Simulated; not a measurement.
All-electron atom: Lr+ in [Rn] 5f14 7s2. Method: scalar-relativistic Kohn-Sham, PBE, spin-polarised, spherical densities, point nucleus; computed with a radial shooting solver on a logarithmic mesh with Libxc functionals.

Normalised radial functions P(r) = r R(r), r in bohr:

```
   r/bohr * 5f (the largest magnitude, 1, reaches the edge; | marks zero)
0.0007831                             *
 0.001255                             *
 0.002029                             *
 0.003253                             *
 0.005215                             *
  0.00836                             *
   0.0134                             *
  0.02166                             *
  0.03473                             |*
  0.05567                             | *
  0.08925                             |     *
   0.1431                             |            *
   0.2294                             |              *
   0.3707                          *  |
   0.5944   *                         |
   0.9529  *                          |
    1.528               *             |
    2.449                         *   |
    3.958                            *|
    6.345                             *
    10.17                             *
```

5f: eigenvalue -19.717 eV, 1 radial node at r = 0.350 bohr, <r> = 0.989 bohr, 90 % of the charge inside 1.57 bohr.

Time and hardware: the calculation behind this took 0.53 s on one thread (processor not recorded).
